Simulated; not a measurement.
Reactions of ClFH4OSi2, SMILES `O[SiH](F)[SiH2]Cl`.

Gas-phase electronic energies from the program, PBE0-D4/def2-TZVP geometries. CCSD(T)/CBS adds triple-zeta CCSD(T) − MP2 to the extrapolated MP2 energy (def2 sets, frozen cores). This one scheme is used for every species. For Br, Ge outer-core shells are correlated without core-valence functions, which leaves a few kJ/mol of doubt a bond. Scalar relativity is left out up to krypton. One conformer a species, not always the lowest.

```
                                                                   reaction  CCSD(T)/CBS(def2) (kcal/mol)
`O[SiH](F)[SiH2]Cl` + `N[SiH](O)F` → `O[Si@@H](F)N[Si@@H](O)F` + `[SiH3]Cl`                         -23.9
               `O[SiH](F)[SiH2]Cl` + `N=CO` → `O/C=N/[SiH2]Cl` + `O[SiH2]F`                         -18.8
                       `O[SiH](F)[SiH2]Cl` + NH₃ → `N[SiH2][SiH](O)F` + HCl                             ?
`O[SiH](F)[SiH2]Cl` + `CC[NH][GeH3]` → `CC[N]([GeH3])[SiH2]Cl` + `O[SiH2]F`                         -22.4
                   `O[SiH](F)[SiH2]Cl` + `C=N` → `C=N[SiH2]Cl` + `O[SiH2]F`                         -15.5
                      `O[SiH](F)[SiH2]Cl` + NH₃ → `N[SiH](O)F` + `[SiH3]Cl`                         -21.1
                      `O[SiH](F)[SiH2]Cl` + HBr → `O[SiH](F)[SiH2]Br` + HCl                             ?
               `O[SiH](F)[SiH2]Cl` + `C=C=N` → `C=C=N[SiH2]Cl` + `O[SiH2]F`                         -20.3
                   `O[SiH](F)[SiH2]Cl` + `NBO` → `NBO[SiH2]Cl` + `O[SiH2]F`                         -28.5
      `O[SiH](F)[SiH2]Cl` + `S[SiH2]Cl` → `O[SiH](F)S[SiH2]Cl` + `[SiH3]Cl`                             ?
```

Task: Fill in the missing values. (An estimate is asked.)

Result: the program gave: `O[SiH](F)[SiH2]Cl` + NH₃ → `N[SiH2][SiH](O)F` + HCl: +13.2 kcal/mol; `O[SiH](F)[SiH2]Cl` + HBr → `O[SiH](F)[SiH2]Br` + HCl: -0.9 kcal/mol; `O[SiH](F)[SiH2]Cl` + `S[SiH2]Cl` → `O[SiH](F)S[SiH2]Cl` + `[SiH3]Cl`: -20.7 kcal/mol.

Largest T1 diagnostic: 0.015, for `C=C=N`.

Wall times of runs on species here (2 to 16 atoms): PBE0-D4/def2-TZVP relaxation (22 runs), 0.65 to 75 s each on 2 to 4 threads, plus one NVIDIA H100 GPU for 4 of the runs; PBE0-D4/def2-TZVP vibrational analysis (17 runs), 1.5 s to 3.3 min each on 2 to 4 threads, plus one NVIDIA H100 GPU for 2 of the runs. They ran on various AMD EPYC, Arm Neoverse and Intel Xeon processors (where recorded). Some hosts and some GPUs were shared, and the program was a development build.
